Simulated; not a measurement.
Po XII, 73 electrons, occupied as [Xe] 4f14 5d5. Method: Dirac Kohn-Sham, PBE, spin-unpolarised, spherical densities, finite nucleus; open shells fill j = l - 1/2 first; Fermi nuclear charge, rms radius 5.5628 fm; computed with a radial shooting solver on a logarithmic mesh with Libxc functionals.

Unscreened Slater integrals over Kohn-Sham orbitals (cm^-1). Large and small components are both included. Empty in this configuration: 6s1/2.

integral          value
F0(5d5/2,5d5/2)  189440
F2(5d5/2,5d5/2)  101700
F4(5d5/2,5d5/2)   69568
F0(5d5/2,5d3/2)  191500
F2(5d5/2,5d3/2)  102690
G2(5d5/2,5d3/2)  102500
G4(5d5/2,5d3/2)   70112
F0(5d5/2,5p3/2)  201930
F2(5d5/2,5p3/2)  106840
G1(5d5/2,5p3/2)  133480
G3(5d5/2,5p3/2)   84521
F0(5d5/2,5p1/2)  208160
G3(5d5/2,5p1/2)   79093
F0(5d5/2,6s1/2)  145760
G2(5d5/2,6s1/2)   28373
F0(5d3/2,5d3/2)  193660
F2(5d3/2,5d3/2)  103870
F0(5d3/2,5p3/2)  204600
F2(5d3/2,5p3/2)  108900
G1(5d3/2,5p3/2)  137290
G3(5d3/2,5p3/2)   86959
F0(5d3/2,5p1/2)  211200
G1(5d3/2,5p1/2)  130840
F0(5d3/2,6s1/2)  146520
G2(5d3/2,6s1/2)   26461
F0(5p3/2,5p3/2)  218200
F2(5p3/2,5p3/2)  118540
F0(5p3/2,5p1/2)  226750
G2(5p3/2,5p1/2)  118930
F0(5p3/2,6s1/2)  150350
G1(5p3/2,6s1/2)   16172
F0(5p1/2,5p1/2)  236980
F0(5p1/2,6s1/2)  152720
G1(5p1/2,6s1/2)   13792
F0(6s1/2,6s1/2)  127160

Timing: the calculation behind this took 0.12 s of wall time on one thread (processor not recorded).
